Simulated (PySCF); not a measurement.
## Excitation energy of Es⁺ by level of theory

Es⁺ [Rn] 5f11 7s1 (high-spin determinant) → Es⁺ [Rn] 5f10 6d1 7s1 (high-spin determinant), as a difference of total energies. All numbers are calculated (PySCF 2.14, the spin-free X2C one-electron Hamiltonian (Gaussian nucleus), in cc-pVDZ-X2C). Correlated levels: valence: [Xe] 4f14 5d10 frozen; valence and next inner shell: [Kr] 4d10 4f14 frozen. The calculations carry no spin-orbit coupling.

```tsv
method	excitation energy (eV)
UHF	1.372
LDA	4.556
PBE	4.336
PBE0	3.750
r2SCAN	3.683
MP2 (valence)	4.026
SCS-MP2 (valence)	3.982
MP2 (valence and next inner shell)	4.005
SCS-MP2 (valence and next inner shell)	3.865
```

How much does correlation contribute at MP2 (valence and next inner shell)?

4.005 − (1.372) = 2.633 eV, measured against UHF.

A first-order spin-orbit estimate (lowest level to lowest level, LS coupling) adds 0.250 eV.

One determinant can mix LS terms or lose the atom's symmetry, so its energy needn't be that of a pure term.
